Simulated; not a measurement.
Consider the ligand exchange at the Al–N bond: `C[N](C)[AlH2]` + ethanol → `CC[O][AlH2]` + dimethylamine.

Calculated with an electronic-structure code (gas phase, PBE0-D4/def2-TZVP geometries, no zero-point term in ΔE). CCSD(T)/CBS is the MP2 limit (def2-TZVPP, def2-QZVPP) plus CCSD(T) − MP2 in def2-TZVPP, frozen cores. This one scheme is used for every species. Functionals use def2-TZVPP. HSE06 is defined as in plane-wave codes. Each species was taken in one conformer, which may not be the lowest.

```tsv
level	ΔE (kJ/mol)	difference from CCSD(T)/CBS
PBE-D4	-36.3	5.0
BLYP-D4	-41.9	-0.6
B97M-V	-43.0	-1.7
HSE06-D4	-38.7	2.6
ωB97X-V	-43.9	-2.6
PBE-QIDH	-41.5	-0.2
BLYP	-46.2	-4.9
r2SCAN0	-43.4	-2.1
CAM-B3LYP	-48.1	-6.8
LC-ωPBE	-43.9	-2.6
HF/def2-TZVPP	-56.7	-15.4
SCS-MP2/def2-TZVPP	-43.3	-2.0
CCSD/def2-TZVPP	-43.1	-1.8
MP2/def2-QZVPP	-41.3	0.0
SCS-MP2/def2-QZVPP	-44.0	-2.7
MP2/CBS(def2)	-41.4	-0.1
CCSD(T)/CBS	-41.3	0
```

Largest T1 diagnostic among the species: 0.012.

From BLYP to BHLYP (50 % exact exchange), in def2-TZVPP and without D4, ΔE moves by −4.1 kJ/mol. The D4 term adds +3.3 kJ/mol with B3LYP and +1.7 kJ/mol with PBE0; it sums over pairs of atoms, weighted by their polarisabilities, and B3LYP, whose exchange is more repulsive, gets the larger term.

B3LYP here is the variant with VWN-RPA as its local correlation; programs differ in this.

CCSD(T)/CBS has its own doubt, a few kJ/mol and more with outer-core shells, so smaller differences from it don't rank the levels.

Wall-clock times of runs on species here (9 to 12 atoms): BLYP-D4/def2-TZVPP single point (4 runs), 1.4 to 4.5 s each; PBE0-D4/def2-TZVPP single point (4 runs), 1.8 to 6 s each; LC-wPBE/def2-TZVPP single point, 5.5 s; MP2/def2-QZVPP single point (3 runs), 12 to 35 s each; PBE0-D4/def2-TZVP relaxation (4 runs), 12 to 45 s each; PBE0-D4/def2-TZVP vibrational analysis (4 runs), 63 s to 5.2 min each. They ran on 2 threads (processor not recorded). The program was a development build.
